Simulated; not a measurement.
The numbers below are computed, except where a source is named.
Am8+, 87 electrons, occupied as [Hg] 5f3 6p4. Code: a radial shooting solver on a logarithmic mesh with Libxc functionals. Model: scalar-relativistic Kohn-Sham, r2SCAN, spin-polarised, spherical densities, finite nucleus; open shells are filled with parallel spins first (spin-orbit coupling, left out, can overturn this in heavy ions); meta-GGA in the generalised Kohn-Sham scheme; Fermi nuclear charge, rms radius 5.9048 fm.

Radial electron density D(r) = 4 pi r^2 rho(r):

| r (bohr) | D(r) (e/bohr) | spin D(r) |
|---|---|---|
| 0.001106 | 29.63 | -0.000168 |
| 0.001277 | 35.31 | -0.000189 |
| 0.001487 | 42.25 | -0.000207 |
| 0.001717 | 49.76 | -0.000216 |
| 0.001999 | 58.68 | -0.000207 |
| 0.002309 | 68.03 | -0.000169 |
| 0.002666 | 78.13 | -0.0000825 |
| 0.003104 | 89.36 | 0.0000940 |
| 0.003585 | 100.2 | 0.000387 |
| 0.004173 | 111.3 | 0.000903 |
| 0.004819 | 121.0 | 0.00168 |
| 0.005566 | 129.2 | 0.00288 |
| 0.006479 | 135.4 | 0.00480 |
| 0.007483 | 138.4 | 0.00746 |
| 0.008711 | 138.3 | 0.0115 |
| 0.01006 | 135.3 | 0.0168 |
| 0.01162 | 130.4 | 0.0239 |
| 0.01353 | 124.9 | 0.0334 |
| 0.01562 | 121.6 | 0.0442 |
| 0.01819 | 122.7 | 0.0567 |
| 0.021 | 129.8 | 0.0681 |
| 0.02426 | 143.0 | 0.0765 |
| 0.02824 | 161.0 | 0.0786 |
| 0.03261 | 177.3 | 0.0709 |
| 0.03796 | 187.7 | 0.0514 |
| 0.04384 | 186.9 | 0.0256 |
| 0.05063 | 176.0 | 0.00269 |
| 0.05895 | 159.9 | -0.00133 |
| 0.06808 | 149.9 | 0.0306 |
| 0.07862 | 152.3 | 0.104 |
| 0.09153 | 167.0 | 0.214 |
| 0.1057 | 180.6 | 0.323 |
| 0.1231 | 179.5 | 0.425 |
| 0.1421 | 159.1 | 0.530 |
| 0.1641 | 131.1 | 0.692 |
| 0.1911 | 113.7 | 0.940 |
| 0.2207 | 117.7 | 1.14 |
| 0.2569 | 130.9 | 1.10 |
| 0.2967 | 131.4 | 0.729 |
| 0.3426 | 111.6 | 0.223 |
| 0.3989 | 79.74 | 0.0116 |
| 0.4606 | 56.31 | 0.417 |
| 0.5363 | 45.84 | 1.34 |
| 0.6193 | 43.22 | 2.25 |
| 0.7153 | 39.12 | 2.87 |
| 0.8327 | 30.89 | 3.31 |
| 0.9616 | 22.51 | 3.77 |
| 1.119 | 15.91 | 4.18 |
| 1.293 | 11.66 | 4.09 |
| 1.493 | 8.133 | 3.34 |
| 1.738 | 4.748 | 2.11 |
| 2.007 | 2.278 | 1.05 |
| 2.337 | 0.7834 | 0.365 |
| 2.699 | 0.2071 | 0.0957 |
| 3.117 | 0.03858 | 0.0174 |
| 3.629 | 0.004259 | 0.00185 |
| 4.191 | 0.0003322 | 0.000137 |

D(r) has 4 maxima, at r = 0.00804, 0.0405, 0.114, 0.278 bohr, and minima at 0.0164, 0.0714, 0.199 bohr, inside which lie 1.83, 10.81, 30.14 electrons.

The calculation behind this took 0.3 s of wall time on one thread (processor not recorded).
